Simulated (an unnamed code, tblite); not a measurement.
Spin states of Ru(C5H4vinyl)2 (C₁₄H₁₄Ru), formally d⁶, each relaxed with PBE0-D4/def2-SVP in the unnamed code. Electronic energies in the gas phase.

In the def2 sets Ru takes a core potential; there is no spin–orbit coupling. The xTB rows come from tblite.

Singlet geometry (C2 within 0.1 Å):

```xyz
29

Ru    0.1714   -0.0795    0.0776
C     0.0788   -1.6856   -1.3896
C     0.7282   -1.6519   -2.6972
C     0.1165   -1.4715   -3.8736
C     0.6876   -2.1669   -0.1787
C    -0.2602   -2.0502    0.8816
C    -1.4580   -1.4871    0.3418
C    -1.2505   -1.2576   -1.0523
H     1.8142   -1.7997   -2.6772
H     0.6843   -1.4569   -4.8067
H    -0.9666   -1.3357   -3.9473
H     1.6951   -2.5733   -0.0995
H    -0.1011   -2.3418    1.9187
H    -2.3675   -1.2657    0.8986
H    -1.9775   -0.8331   -1.7427
C     0.2438    1.5369    1.5351
C    -0.3421    1.4752    2.8713
C    -1.4608    2.0932    3.2677
C     1.5797    1.1227    1.2004
C     1.7871    1.3460   -0.1937
C     0.5814    1.8888   -0.7368
C    -0.3698    2.0024    0.3222
H     0.2154    0.8657    3.5921
H    -1.8297    1.9880    4.2905
H    -2.0433    2.7247    2.5904
H     2.3113    0.7290    1.9049
H     2.7030    1.1424   -0.7464
H     0.4157    2.1614   -1.7782
H    -1.3864    2.3801    0.2271
```

Triplet geometry (C2 within 0.1 Å):

```csv
atom,x (Å),y (Å),z (Å)
Ru1,0.1641,0.1205,-0.0505
C2,1.6946,-1.7725,0.4441
C3,2.1868,-2.7716,-0.4685
C4,1.6205,-3.9678,-0.7318
C5,2.2599,-0.4727,0.6444
C6,1.5343,0.2134,1.6720
C7,0.4107,-0.5956,2.0073
C8,0.4599,-1.7620,1.1755
H9,3.1200,-2.5121,-0.9819
H10,2.0801,-4.6637,-1.4370
H11,0.6939,-4.2891,-0.2476
H12,3.1839,-0.1181,0.1870
H13,1.8159,1.1613,2.1277
H14,-0.3373,-0.3899,2.7722
H15,-0.2589,-2.5797,1.2108
C16,-1.3817,2.0020,-0.5413
C17,-1.8219,3.0400,0.3543
C18,-2.9221,3.0139,1.1352
C19,-0.1651,2.0095,-1.2956
C20,-0.1018,0.8369,-2.1166
C21,-1.2061,0.0111,-1.7589
C22,-1.9258,0.6860,-0.7190
H23,-1.1855,3.9323,0.3795
H24,-3.1762,3.8610,1.7759
H25,-3.6014,2.1569,1.1503
H26,0.5332,2.8456,-1.3431
H27,0.6386,0.6385,-2.8898
H28,-1.4790,-0.9443,-2.2057
H29,-2.8336,0.3102,-0.2485
```

Run but left out: HF/STO-3G (singlet: restricted singlet, unstable in another Hartree–Fock run and untested here); HF/def2-SVP, MP2/def2-SVP (singlet: restricted singlet, unstable towards broken spin symmetry).

Only these spin states were relaxed. A quintet, which d6 allows, wasn't run and may lie lower.

```csv
level,triplet − singlet (kcal/mol),lowest of these,remarks
GFN1-xTB,41.8,singlet,–
GFN2-xTB,30.9,singlet,–
PBE-D4/def2-SVP,51.9,singlet,restricted SCF unstable in HF (singlet)
r2SCAN-D4/def2-SVP,48.3,singlet,restricted SCF unstable in HF (singlet)
PBE0-D4/def2-SVP,51.1,singlet,restricted SCF unstable in HF (singlet)
```

```csv
state,donor atoms,mean metal–ligand distance (Å),range (Å),Mulliken spin on the metal (PBE0)
singlet,10,2.170,2.16–2.18,0
triplet,10,2.286,2.19–2.48,1.57
```

⟨S²⟩ at PBE0-D4/def2-SVP: singlet 0.00 (pure 0.00), triplet 2.06 (pure 2.00).

Change of the triplet − singlet gap on mixing in exact exchange, in kcal/mol: PBE to PBE0 (25 % exact exchange) -0.8.

The xTB methods have no spin-polarisation term.

Wall times with 29 atoms in the input: PBE-D4/def2-SVP single point in the unnamed code (2 runs), 8 to 17 s each on 4 threads; PBE0-D4/def2-SVP single point in the unnamed code (2 runs), 13 to 36 s each on 4 threads; r2SCAN-D4/def2-SVP single point in the unnamed code (2 runs), 18 to 41 s each on 4 threads; PBE0-D4/def2-SVP relaxation in the unnamed code (2 runs), 2.3 to 3.9 min each on 4 threads. They ran on Arm Neoverse V2. Each time covers all that its run computed. The hosts were shared, so the times are rough. The unnamed code was a development build.
